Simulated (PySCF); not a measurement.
Excited states between 380 and 750 nm. Vertical TDDFT excitations of isolated species (PySCF; the level stands beside each; core orbitals frozen in the response), one conformer each, no solvent. Atoms past krypton carry core potentials; spin–orbit coupling is left out. Ions are computed without counter-ions or solvent.

1. `C=C(C)P(C)CP`
2. `C[CH+]C=C(F)F`
3. `C=CC(C(C)C)=C`
4. `[O+]#[C-]->[Nb-](<-[C-]#[O+])(<-[C-]#[O+])(<-[C-]#[O+])(<-[C-]#[O+])<-[C-]#[O+]`
5. `Sc1ccc(Br)cc1`
6. `N#C[C-](F)C#N`

**Question.** For which of them does the calculation put a singlet between 380 and 750 nm?

**Answer.** 4 and 6.

1. (PBE0/def2-SVPD on a GFN2-xTB geometry) 241 nm (f 0.013); 214 nm (f 0.007); 205 nm (f 0.037); 196 nm (f 0.011); 194 nm (f 0.090).
2. (PBE0/def2-SVPD on a GFN2-xTB geometry) 230 nm (f 0.555); 222 nm (f 0.002); 189 nm (f 0.002); 169 nm (f 0.000); 163 nm (f 0.016).
3. (wB97X-D/def2-SVPD on a GFN2-xTB geometry) 212 nm (f 0.535); 179 nm (f 0.001); 177 nm (f 0.003); 168 nm (f 0.003); 165 nm (f 0.043).
4. (B3LYP/def2-SVPD on a PBE0-D3(BJ)/def2-SVP geometry) 461 nm (f 0.000 summed over 2 states); 445 nm (f 0.000 summed over 3 states); 433 nm (f 0.000); 397 nm (f 0.043 summed over 3 states) [of 10 roots; the last level is left out, as the window may have cut its degenerate partner]. 9 computed singlets (S1 to S9) lie in the visible range (380 to 750 nm), the largest f among them at 397 nm, f = 0.014; light of that wavelength is violet, and its complementary colour is yellow-green; a Tamm–Dancoff triplet lies at 498 nm, without intensity as long as spin–orbit coupling is left out.
5. (B3LYP/def2-SVPD on a PBE0-D3(BJ)/def2-SVP geometry) 278 nm (f 0.011); 262 nm (f 0.001); 252 nm (f 0.375); 237 nm (f 0.000); 219 nm (f 0.014).
6. (CAM-B3LYP/def2-SVPD on a PBE0-D3(BJ)/def2-SVP geometry) 415 nm (f 0.000); 271 nm (f 0.000); 229 nm (f 0.000); 212 nm (f 0.308); 206 nm (f 0.000). S1 lies in the visible range (380 to 750 nm), at 415 nm, dark in the vertical dipole picture (f under 0.0005); light of that wavelength is violet, and its complementary colour is yellow-green; a Tamm–Dancoff triplet lies at 473 nm, without intensity as long as spin–orbit coupling is left out.

Wall time of the runs: TDDFT CAM-B3LYP/def2-SVPD (6 atoms), 19 s; TDDFT PBE0/def2-SVPD (2 runs, 11 to 19 atoms), 12 to 64 s each; TDDFT wB97X-D/def2-SVPD (19 atoms), 45 s; TDDFT B3LYP/def2-SVPD (2 runs, 13 atoms), 1.8 to 3.3 min each. They ran on one thread of various AMD EPYC, Arm Neoverse and Intel Xeon processors (where recorded). The times give a sense of scale, and aren't a controlled comparison. Some hosts were shared with other jobs, which can slow a run.
